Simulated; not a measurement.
def2 core potentials replace the inner electrons of Sn.

# football cage [(HSn)11(trifluoromethylSn)O14(OH)6]2+, five-coordinate site (charge 2, multiplicity 1)

These are CAM-B3LYP-D3(BJ)/def2-SVP // PBE-D3(BJ)/def2-SVP values and carry that method's errors.

```yaml
HOMO: -14.85 eV
LUMO: -6.66 eV
HOMO–LUMO gap: 8.19 eV
total_energy: -4422.2057 Ha
```

```xyz
53

Sn     2.8890     0.0082    -0.1908
Sn     1.2796     2.8393     0.2369
Sn    -1.9790     2.8251    -0.2167
Sn    -3.6053    -0.0034     0.2154
Sn    -1.9687    -2.8266    -0.2136
Sn     1.2904    -2.8285     0.2403
O      2.2156     1.3373     1.3348
O     -0.4999     2.9068     1.3199
O     -2.7915     1.5731     1.3088
O     -2.7859    -1.5757     1.3105
O     -0.4892    -2.9008     1.3233
O      2.2221    -1.3230     1.3375
Sn     1.6109     0.0068     2.9183
Sn    -1.3460     1.7087     2.8991
Sn    -1.3402    -1.7044     2.9009
O     -0.3546     0.0035     2.0917
O      0.5653     1.6191     3.8947
O     -2.2317     0.0012     3.8741
O      0.5693    -1.6051     3.8993
O      2.1040     1.5904    -1.2926
O     -0.1987     2.9001    -1.2999
O     -2.9205     1.3227    -1.3116
O     -2.9153    -1.3280    -1.3098
O     -0.1885    -2.8978    -1.2964
O      2.1064    -1.5770    -1.2904
Sn     0.6534     1.7099    -2.8811
Sn    -2.2987    -0.0026    -2.8899
Sn     0.6586    -1.7059    -2.8788
O     -0.3301     0.0011    -2.0685
O     -1.2592     1.6127    -3.8699
O     -1.2558    -1.6182    -3.8649
O      1.5434     0.0030    -3.8542
H      2.1314     4.3135     0.3788
H     -2.8321     4.2980    -0.3658
H     -5.3089    -0.0062     0.3465
H     -2.8176    -4.3022    -0.3601
H      2.1472    -4.2996     0.3835
H      3.0365     0.0104     3.8724
H     -2.0638     2.9412     3.8533
H     -2.0539    -2.9383     3.8565
H      0.9138     2.2305     4.5717
H     -2.9302     0.0005     4.5565
H      0.9243    -2.2226     4.5674
H      1.3643     2.9436    -3.8390
H     -3.7173    -0.0051    -3.8558
H      1.3741    -2.9372    -3.8363
H     -1.6087     2.2198    -4.5503
H     -1.5977    -2.2167    -4.5567
H      2.2693     0.0041    -4.5075
C      5.1215    -0.0202    -0.2257
F      5.5874     0.9617    -1.0054
F      5.5467    -1.2022    -0.6881
F      5.5647     0.1547     1.0276
```
Charge +2, spin multiplicity 1.
